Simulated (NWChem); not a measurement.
|  | SMILES | formula | geometry optimised at |
|---|---|---|---|
| A | [Si](OC)(F)(F)F | CH3F3OSi | B3LYP/6-31G* (spherical d) |
| B | [N]([AlH2])(C)C | C2H8AlN | B3LYP/6-31G* (spherical d) |
| C | O[Si](F)(F)CF | CH3F3OSi | B3LYP/6-31G* (spherical d) |
| D | C[SiH](N)F | CH6FNSi | B3LYP/6-31G* (spherical d) |

Rank by dipole moment, lowest first, as NWChem gives it at M06-2X/def2-TZVP. Flexible species stand in one conformer each, which need not be the lowest.

B (0.88 D), D (1.67 D), C (2.18 D), A (2.53 D)
